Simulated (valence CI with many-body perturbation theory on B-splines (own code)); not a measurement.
## From CI to CI+MBPT in Am⁴⁺

Computed by valence CI with perturbative core correlation (CI+MBPT): five valence electrons over a frozen Dirac-Fock core [Rn], radial functions for each j: 7 s, 7 p, 7 d, 7 f, 4 g, 2 h, with the one-electron correlation potential Σ1, the two-electron term Σ2, the three-electron term Σ3, Breit, model QED; the open f shell's mean field enters the energy denominators; selected CI, second order for the rest, scaled by the run's own slope (own B-spline code, finite nucleus).

Against measured spectra of neutral and singly charged lanthanides and actinides this method errs by a few hundred cm⁻¹ within a configuration and by up to about 5,000 between configurations. No measured spectrum was set against this ion. As an estimate, terms of the open shell hold to a few per cent of their energy, and close levels can change places. Core correlation moves these levels by up to 3400 cm⁻¹, and in measured spectra 5 to 20 % of such shifts remained as error; rates that hang on mixing are uncertain with them. Not all symmetries were solved, so the list stops early. Among the levels kept, up to 640 cm⁻¹ of a level comes from second order outside the variational space, and about a tenth of that is noise between levels of different J, which matters for small intervals. Only levels of the ground parity were solved; by the run's estimate the other parity begins above the list, which can be wrong where configurations are misplaced.

Each rung adds one term. CI alone is the Dirac-Coulomb CI over the frozen core; QED comes last and gives the full result, which names the levels. Energies are above 5f⁵ ⁶H°_5/2 on the same rung, in cm⁻¹.

Names give the largest LS component (configuration and term), which can be under half, so a name can repeat, a term be missing and a line seem to break the LS rules; names also repeat where a configuration has a term twice.

| Level | CI alone | Σ1 | Σ2 | Σ3 | Breit | QED | Full |
| --- | --- | --- | --- | --- | --- | --- | --- |
| 5f⁵ ⁶H°_7/2 | 3098 | +595 | +731 | +120 | -224 | +28 | 4347 |
| 5f⁵ ⁶H°_9/2 | 6007 | +1035 | +1260 | +134 | -368 | +48 | 8116 |
| 5f⁵ ⁶F°_5/2 | 7327 | +579 | +481 | -66 | -141 | +24 | 8203 |
| 5f⁵ ⁶F°_3/2 | 7358 | +707 | +341 | +67 | -186 | +35 | 8321 |
| 5f⁵ ⁶F°_1/2 | 7706 | +852 | +177 | +63 | -229 | +42 | 8611 |
| 5f⁵ ⁶H°_11/2 | 8596 | +1323 | +1652 | +84 | -456 | +58 | 11258 |
| 5f⁵ ⁶F°_7/2 | 10100 | +1106 | +846 | +181 | -324 | +47 | 11957 |
| 5f⁵ ⁶H°_13/2 | 10877 | +1487 | +1971 | -51 | -491 | +62 | 13855 |

The middle columns are the shifts that each term adds.

Task: How does the ionisation energy move along the ladder, and which term matters most?

Result: CI alone 42.625, + Σ1 45.562, + Σ2 52.228, + Σ3 52.262, + Breit 52.365, + QED 52.399 eV. The largest step is Σ2, 6.666 eV. NIST lists 50 ± 1.9 eV (theoretical).

Timing: the calculation behind this took 40 min of wall time on one thread of Intel Xeon at 2.3 GHz. The host was shared with other jobs, which can slow a run.
